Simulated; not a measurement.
Family: Si29H36 with surface Si-H replaced by Si-CH3. Gas-phase values, no solvent. Each species was relaxed from one start; no search for lower structures was made at this level. All members: neutral, multiplicity 1. Level: PBE-D3(BJ)/def2-SVP.  The removal energy is E(N − 1 electrons) − E(N electrons) at the parent's geometry; ε(HOMO) is measured against the vacuum level.

```tsv
species	−ε(HOMO) (eV)	vertical ionisation energy (Delta-SCF) (eV)
Si29H30(CH3)6 nanodot, groups spread as far apart as possible	5.92	withheld
Si29H32(CH3)4 nanodot, groups spread as far apart as possible	6.01	7.33
Si29H34(CH3)2 nanodot, groups spread as far apart as possible	6.10	7.44
Si29H35(CH3)1 nanodot, groups spread as far apart as possible	6.14	7.49
Si29H36 nanodot	6.21	7.55
```

**Question.** Fit vertical ionisation energy (Delta-SCF) = a + b·x to the 4 complete rows by least squares, with x = −ε(HOMO) in eV. Give a, b and the rms residual, and predict the withheld value.

**Answer.** Means of the 4 rows: x̄ = 6.115, ȳ = 7.4525 eV. Σ(x − x̄)² = 0.0209 and Σ(x − x̄)(y − ȳ) = 0.02325, so b = 1.112 and a = ȳ − b·x̄ = 0.653 eV. The rms residual is 0.007 eV. At x = 5.92 the line gives 7.24 eV, outside the range of the fitted rows. The run for Si29H30(CH3)6 nanodot, groups spread as far apart as possible gave 7.24 eV, so the line is off by 0.00 eV, within twice the rms residual.

Codes: unnamed code.
